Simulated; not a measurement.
Excited configurations of Md92+: one electron is placed in a higher orbital outside [He] 2s2 2p4. The ground configuration is [He] 2s2 2p5. All-electron calculation, scalar-relativistic Kohn-Sham, PBE, spin-polarised, spherical densities, point nucleus; open shells are filled with parallel spins first (spin-orbit coupling, left out, can overturn this in heavy ions). Program: a radial shooting solver on a logarithmic mesh with Libxc functionals. Excitation = E - E(ground); binding = E(ion) - E, where the ion is the core of charge +93; n* = 93/sqrt(2 binding) in atomic units. These energies are relativistic, and a one-electron ion of charge +93 with no core already has n* below n in this formula (scalar-relativistic equation, point nucleus: 4p 3.888, 4d 3.950, 5d 4.942, 6d 5.936, 7p 6.869, 7d 6.931). The quantum defect is therefore taken as that value minus n*, so that it holds no relativistic shift of the bare ion.

| outer orbital | excitation (eV) | binding (eV) | n* | quantum defect | eigenvalue (eV) | <r> (bohr) |
|---|---|---|---|---|---|---|
| 4p | 25053 | 7979.1 | 3.840 | 0.048 | -7940.1 | 0.2268 |
| 4d | 25418 | 7613.6 | 3.931 | 0.019 | -7571.5 | 0.2166 |
| 5d | 28171 | 4860.9 | 4.920 | 0.021 | -4836.8 | 0.3578 |
| 6d | 29665 | 3367.1 | 5.912 | 0.024 | -3351.0 | 0.5313 |
| 7p | 30498 | 2533.4 | 6.815 | 0.053 | -2522.5 | 0.7385 |
| 7d | 30564 | 2468.1 | 6.905 | 0.026 | -2457.0 | 0.7368 |

The Delta-SCF ionisation energy is 33032 eV (NIST Atomic Spectra Database: 31500 eV, theoretical). Self-interaction in the functional shifts the binding energies and quantum defects, so they are the method's values and not measured ones. Open shells are spherical and high-spin; term and fine-structure splittings are not resolved. Spin-orbit splitting is averaged out at the scalar-relativistic level.

Time and hardware: 8 timed runs behind this took 0.09 to 0.11 s of wall time each (median 0.11 s), on one thread (processor not recorded).
